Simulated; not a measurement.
Reactions of CH6Cl2O2Si2 (`CO[SiH](Cl)[SiH](O)Cl`).

Calculated with an electronic-structure code (gas phase, PBE0-D4/def2-TZVP geometries, no zero-point term in ΔE). CBS: MP2 limit from def2 TZ/QZ plus the TZ coupled-cluster correction, frozen cores. This one scheme is used for every species. DFT in def2-TZVPP. Triplets are unrestricted, without spin–orbit coupling. For Ge outer-core shells are correlated without core-valence functions, which leaves a few kJ/mol of doubt a bond. Scalar relativity is left out up to krypton. One conformer a species, not always the lowest.

```json
{"reaction": "`CO[Si@H](Cl)[Si@H](O)Cl` + `[NH2][GeH2][OH]` → `[OH][GeH2][NH][SiH](O)Cl` + `CO[SiH2]Cl`", "CCSD(T)/CBS(def2) (eV)": "?"}
{"reaction": "`CO[Si@H](Cl)[Si@H](O)Cl` + CH₃OH → `CO[SiH](O)Cl` + `CO[SiH2]Cl`", "CCSD(T)/CBS(def2) (eV)": "?"}
{"reaction": "`CO[Si@H](Cl)[Si@H](O)Cl` → `O[SiH](O)C[SiH](Cl)Cl`", "CCSD(T)/CBS(def2) (eV)": "-1.46"}
{"reaction": "`CO[Si@H](Cl)[Si@H](O)Cl` + HCl → `O[SiH](Cl)Cl` + `CO[SiH2]Cl`", "CCSD(T)/CBS(def2) (eV)": "-1.20"}
{"reaction": "`CO[Si@H](Cl)[Si@H](O)Cl` → `CO[SiH](O)Cl` + `[SiH]Cl`", "CCSD(T)/CBS(def2) (eV)": "?"}
{"reaction": "`CO[Si@H](Cl)[Si@H](O)Cl` + HCl → `O[SiH](Cl)[SiH](Cl)Cl` + CH₃OH", "CCSD(T)/CBS(def2) (eV)": "0.08"}
{"reaction": "`CO[Si@H](Cl)[Si@H](O)Cl` + `CC1(O)C=C1` → `CO[Si@@H](O)[Si@@H](O)Cl` + `CC1(Cl)C=C1`", "CCSD(T)/CBS(def2) (eV)": "-0.10"}
{"reaction": "`CO[Si@H](Cl)[Si@H](O)Cl` + `O[SiH](O)O` → `O[SiH](O)O[SiH](O)Cl` + `CO[SiH2]Cl`", "CCSD(T)/CBS(def2) (eV)": "-1.53"}
{"reaction": "`CO[Si@H](Cl)[Si@H](O)Cl` + `N[SiH](O)F` → `O[Si@H](F)N[Si@H](O)Cl` + `CO[SiH2]Cl`", "CCSD(T)/CBS(def2) (eV)": "-0.99"}
{"reaction": "`CO[Si@H](Cl)[Si@H](O)Cl` → `[CH2]` (triplet) + `O[Si@@H](Cl)[Si@@H](O)Cl`", "CCSD(T)/CBS(def2) (eV)": "3.98"}
```

**Question.** Fill in the missing values. (Estimate.)

**Answer.** The calculation gave: `CO[Si@H](Cl)[Si@H](O)Cl` + `[NH2][GeH2][OH]` → `[OH][GeH2][NH][SiH](O)Cl` + `CO[SiH2]Cl`: -1.14 eV; `CO[Si@H](Cl)[Si@H](O)Cl` + CH₃OH → `CO[SiH](O)Cl` + `CO[SiH2]Cl`: -1.34 eV; `CO[Si@H](Cl)[Si@H](O)Cl` → `CO[SiH](O)Cl` + `[SiH]Cl`: +1.79 eV.

Largest T1 diagnostic: 0.013, for `[SiH]Cl`.

Wall times of runs on species here (2 to 14 atoms): PBE0-D4/def2-TZVPP single point (20 runs), 0.2 to 13 s each on 2 to 4 threads, plus one NVIDIA H100 GPU for 8 of the runs; CCSD(T)/def2-TZVPP single point (20 runs), 0.25 s to 1.7 min each on 2 to 4 threads, plus one NVIDIA H100 GPU for 11 of the runs; PBE0-D4/def2-TZVP relaxation (20 runs), 0.65 to 97 s each on 2 to 4 threads, plus one NVIDIA H100 GPU for 9 of the runs; PBE0-D4/def2-TZVP vibrational analysis (10 runs), 1.5 s to 2.4 min each on 2 to 4 threads. They ran on various AMD EPYC and Arm Neoverse processors (where recorded). Some hosts and some GPUs were shared, and the program was a development build.
